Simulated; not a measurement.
Species: Ce XXXIX. Configuration: [Ar] 3d2.

All-electron calculation, scalar-relativistic Kohn-Sham, XLYP, spin-polarised, spherical densities, finite nucleus; open shells are filled with parallel spins first (spin-orbit coupling, left out, can overturn this in heavy ions); Fermi nuclear charge, rms radius 4.8771 fm. Program: a radial shooting solver on a logarithmic mesh with Libxc functionals.

Energy parts (eV):
total: -210219.37
kinetic: 224477.39
electron-nucleus: -465118.98
Hartree: 34252.86
exchange-correlation: -3830.65

Orbitals (lengths in bohr, moments of r in powers of bohr; r(max) is where P^2 peaks; r(90%) holds 90 % of the orbital's charge):
| orbital | occ. | eigenvalue (eV) | r(max) | r(90%) | <r> | <1/r> |
|---|---|---|---|---|---|---|
| 1s up | 1 | -42325.21 | 0.01574 | 0.0443 | 0.02457 | 63.34 |
| 1s down | 1 | -42325.13 | 0.01574 | 0.0443 | 0.02457 | 63.34 |
| 2s up | 1 | -8451.401 | 0.08878 | 0.161 | 0.1044 | 14.71 |
| 2s down | 1 | -8442.931 | 0.08874 | 0.161 | 0.1043 | 14.73 |
| 2p up | 3 | -7791.591 | 0.07141 | 0.149 | 0.09155 | 13.92 |
| 2p down | 3 | -7785.143 | 0.07137 | 0.149 | 0.09148 | 13.93 |
| 3s up | 1 | -3100.613 | 0.2436 | 0.377 | 0.2596 | 5.770 |
| 3s down | 1 | -3091.249 | 0.2438 | 0.378 | 0.2599 | 5.757 |
| 3p up | 3 | -2894.232 | 0.2359 | 0.376 | 0.2536 | 5.508 |
| 3p down | 3 | -2884.487 | 0.2362 | 0.377 | 0.2540 | 5.495 |
| 3d up | 2 | -2645.378 | 0.1890 | 0.345 | 0.2252 | 5.262 |
| 3d down | 0 | -2633.104 | 0.1893 | 0.346 | 0.2257 | 5.253 |

The highest occupied level is 3d up at -2645.4 eV. The electron density at the nucleus is 3.979e+05 e/bohr^3 (large components only). Spin moment in Bohr magnetons: 2. The density falls to 0.001 e/bohr^3 at r = 0.78 bohr.

Cost: the calculation behind this took 0.13 s (wall time) on one thread (processor not recorded).
